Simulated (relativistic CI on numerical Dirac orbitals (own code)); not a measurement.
## Line list: Electric-dipole lines, No40+

These numbers are calculated, not measured: Dirac-Coulomb-Breit CI, KLI orbitals optimised for each configuration, a model potential for QED, unscaled Slater integrals (own radial code, finite nucleus).

Configurations in the expansion (outside the closed core [Kr]): 4d¹⁰4f¹⁴5s², 4d¹⁰4f¹⁴5s5p, 4d¹⁰4f¹⁴5s5d, 4d¹⁰4f¹⁴5s5f, 4d¹⁰4f¹⁴5p5d, 4d¹⁰4f¹⁴5s5g, 4d¹⁰4f¹³5s²5p, 4d¹⁰4f¹³5s²5d, 4d¹⁰4f¹⁴5s6s, 4d¹⁰4f¹⁴5p5g, 4d¹⁰4f¹⁴5d5f, 4d¹⁰4f¹⁴5s6p, 4d¹⁰4f¹³5s²5f, 4d¹⁰4f¹⁴5s6d, 4d⁹4f¹⁴5s²5p, 4d¹⁰4f¹³5s²6s, 4d¹⁰4f¹⁴5s6f, 4d¹⁰4f¹⁴5p², 4d¹⁰4f¹³5p³, 4d¹⁰4f¹³5p²5d, 4d¹⁰4f¹⁴5d², 4d¹⁰4f¹³5p5d², 4d¹⁰4f¹³5d³, 4d¹⁰4f¹⁴5f², 4d¹⁰4f¹³5p5f², 4d¹⁰4f¹³5d5f², 4d¹⁰4f¹⁴5p5f, 4d¹⁰4f¹³5p²5f, 4d¹⁰4f¹³5p5d5f, 4d¹⁰4f¹⁴5g², 4d¹⁰4f¹³5p5g², 4d¹⁰4f¹³5d5g², 4d¹⁰4f¹⁴5d5g, 4d¹⁰4f¹³5p5d5g, 4d¹⁰4f¹³5d²5g. Double excitations out of closed p, d and f shells are left out; levels of such configurations are missing from the list, as are those of other unlisted configurations, and high levels can miss mixing partners. These lack a partner that the ground configuration has and come out too high: 4d⁹4f¹⁴5s²5p, 4d¹⁰4f¹³5s²6s, 4d¹⁰4f¹³5s²5f.

```
λ vac (Å)                    Lower                    Upper   A (s⁻¹)  log gf  S velocity/length
   27.959    4d¹⁰4f¹³5s²5p ³D3 [9]   4d⁹4f¹⁴5s²5p ³P°2 [92]  4.66e+12    0.44               0.85
   27.976   4d¹⁰4f¹³5s²5p ³G4 [10]   4d⁹4f¹⁴5s²5p ³F°3 [93]  4.01e+12    0.52               0.89
   42.389   4d¹⁰4f¹³5s²5p ³G4 [10]  4d¹⁰4f¹³5s²5d ³G°4 [46]  1.33e+12    0.51               0.99
   42.485    4d¹⁰4f¹³5s²5p ³D3 [9]  4d¹⁰4f¹³5s²5d ³F°3 [45]  1.69e+12    0.51               0.99
   42.752   4d¹⁰4f¹³5s²5p ³G3 [13]  4d¹⁰4f¹³5s²5d ³H°4 [53]  2.27e+12    0.75               0.98
   42.798   4d¹⁰4f¹³5s²5p ³G4 [10]  4d¹⁰4f¹³5s²5d ³H°5 [43]  2.28e+12    0.84               0.98
   42.976      4d¹⁰4f¹⁴5p² ¹D2 [8]   4d¹⁰4f¹⁴5p5d ³F°3 [38]  1.63e+12    0.50               1.16
   43.107    4d¹⁰4f¹³5s²5p ³D3 [9]  4d¹⁰4f¹³5s²5d ³P°2 [41]  2.02e+12    0.45               0.93
   43.250      4d¹⁰4f¹⁴5p² ³P0 [4]   4d¹⁰4f¹⁴5p5d ³D°1 [18]  2.87e+12    0.38               1.16
   43.420    4d¹⁰4f¹⁴5s5p ³P°1 [3]    4d¹⁰4f¹⁴5s5d ³D2 [12]  2.22e+12    0.50               1.01
   43.630   4d¹⁰4f¹⁴5p5d ³F°3 [22]     4d¹⁰4f¹⁴5d² ¹G4 [87]  1.86e+12    0.68               1.02
   51.003    4d¹⁰4f¹⁴5s5p ³P°2 [5]     4d¹⁰4f¹⁴5p² ³P2 [19]  1.19e+12    0.36               1.03
   51.684      4d¹⁰4f¹⁴5s² ¹S0 [1]    4d¹⁰4f¹⁴5s5p ¹P°1 [6]  1.75e+12    0.32               0.98
   51.749    4d¹⁰4f¹⁴5s5d ³D2 [12]   4d¹⁰4f¹⁴5p5d ³F°3 [38]  1.69e+12    0.68               1.15
   52.395    4d¹⁰4f¹⁴5s5p ³P°1 [3]      4d¹⁰4f¹⁴5p² ¹D2 [8]  8.02e+11    0.22               1.04
   53.513    4d¹⁰4f¹⁴5s5d ³D3 [15]   4d¹⁰4f¹⁴5p5d ³F°4 [39]  1.38e+12    0.73               1.17
   53.767    4d¹⁰4f¹⁴5s5p ¹P°1 [6]     4d¹⁰4f¹⁴5p² ³P2 [19]  1.40e+12    0.48               1.02
   62.697   4d¹⁰4f¹⁴5p5d ³F°2 [17]    4d¹⁰4f¹⁴5p5f ³G3 [47]  9.76e+11    0.60               0.86
   63.282  4d¹⁰4f¹³5s²5d ³H°5 [43]  4d¹⁰4f¹³5s²5f ³I6 [123]  1.05e+12    0.92               0.99
   64.143   4d¹⁰4f¹⁴5p5d ³F°3 [38]    4d¹⁰4f¹⁴5p5f ³G4 [98]  1.37e+12    0.88               0.90
   68.897   4d¹⁰4f¹⁴5p5d ³F°4 [39]    4d¹⁰4f¹⁴5p5f ³G5 [99]  1.00e+12    0.89               0.86
   70.009   4d¹⁰4f¹⁴5p5d ³D°3 [42]   4d¹⁰4f¹⁴5p5f ¹G4 [105]  1.66e+12    1.04               0.93
   70.077    4d¹⁰4f¹⁴5s5d ³D3 [15]   4d¹⁰4f¹⁴5s5f ³F°4 [33]  7.06e+11    0.67               0.97
   71.229    4d¹⁰4f¹⁴5s5d ¹D2 [16]   4d¹⁰4f¹⁴5s5f ¹F°3 [34]  7.11e+11    0.58               0.98
   72.312     4d¹⁰4f¹⁴5p² ³P2 [19]   4d¹⁰4f¹⁴5p5d ³D°3 [42]  1.19e+12    0.82               1.20
   73.277   4d¹⁰4f¹³5s²5p ³G5 [23]  4d¹⁰4f¹³5s²5d ³H°6 [57]  6.61e+11    0.84               0.94
   73.281   4d¹⁰4f¹³5s²5p ³G4 [28]  4d¹⁰4f¹³5s²5d ³H°5 [69]  6.60e+11    0.77               0.95
   73.496    4d¹⁰4f¹⁴5s5p ³P°2 [5]    4d¹⁰4f¹⁴5s5d ³D3 [15]  6.39e+11    0.56               1.01
   74.934      4d¹⁰4f¹⁴5p² ¹D2 [8]   4d¹⁰4f¹⁴5p5d ³F°3 [22]  4.59e+11    0.43               1.21
   76.590    4d¹⁰4f¹⁴5s5p ¹P°1 [6]    4d¹⁰4f¹⁴5s5d ¹D2 [16]  4.98e+11    0.34               1.00
```

Terms are leading LS components. Brackets give the number of a level in order of energy, since labels repeat. The list gives strong lines, with weight on those to low levels, among the lowest 400 of 10583 levels, so that lines to higher ones, which can be the strongest, are missing. Levels whose partners in the same complex of configurations lie outside the list can be far off, and so can their lines. Rates are taken at the computed energies, electric ones in the length gauge. A velocity-to-length ratio far from 1 marks an uncertain rate.

At this charge energies of transitions that change n are usually good to better than 1 %, and those within a shell (Δn = 0) to a few per cent.

LS names give the leading component of a level, which can be under half, so a name can repeat, a term be missing and a line seem to break the LS rules.

Cost: the run behind this needed 15 s (wall time) on one thread of Arm Neoverse V2. The host was shared, so the time is rough.
